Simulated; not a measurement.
**Energy profile**

The step: CH₅Al ([CH3][AlH2]) + C₂H₄ (C=C) → C₃H₉Al ([CH3][CH2][CH2][AlH2]); bonds formed: Al1–C5, C2–C6; bonds broken: Al1–C2 (atoms numbered as in the saddle structure below).

Al1  (-0.908, -0.820, -0.304)
C2  (0.844, -0.754, 0.955)
H3  (-0.479, -1.971, -1.307)
H4  (-2.148, -0.877, 0.687)
C5  (-0.635, 1.043, -1.078)
C6  (0.370, 1.029, -0.067)
H7  (0.341, -1.618, 1.416)
H8  (1.165, -0.133, 1.785)
H9  (1.703, -1.121, 0.399)
H10  (-0.310, 0.993, -2.111)
H11  (-1.520, 1.640, -0.885)
H12  (1.416, 1.038, -0.348)
H13  (0.162, 1.551, 0.858)
(Å)

Electronic energies by CCSD(T) at an estimated basis limit (MP2 extrapolated from triple and quadruple zeta, plus CCSD(T) − MP2 in triple zeta), on PBE0-D4/def2-TZVP structures; C3H9Al, singlet; no counterpoise correction. Program: an electronic-structure code. Basis: def2-TZVPP and def2-QZVPP. Cores are frozen in the correlated methods. Extrapolation: Hartree–Fock as exp(−7.88 √X), correlation as X^−2.97.

**Question.** Give the profile in eV, counted from the separated reactants. (To be estimated.)

**Answer.** The calculation gives:
| point | eV |
| --- | --- |
| separated: CH5Al (linked as [CH3][AlH2]; Al1, C2, H3, H4, H7, H8, H9; singlet) + C2H4 (linked as [CH2][CH2]; C5, C6, H10, H11, H12, H13; singlet) | 0.000 |
| start structure | -0.448 |
| saddle | 0.724 |
| end structure | -0.945 |

The T1 diagnostic stays at or below 0.015.

For scale, one of the runs: CCSD(T)/def2-TZVPP, 261 basis functions, launched by `dft run in.yaml --threads 4 --pin off --events-out ev --progress --plain --max-ram 9574MiB`. Time: 120 s of wall clock on 4 CPU threads of an Arm Neoverse V2; the host was shared. Peak host memory: 6.1 GiB.
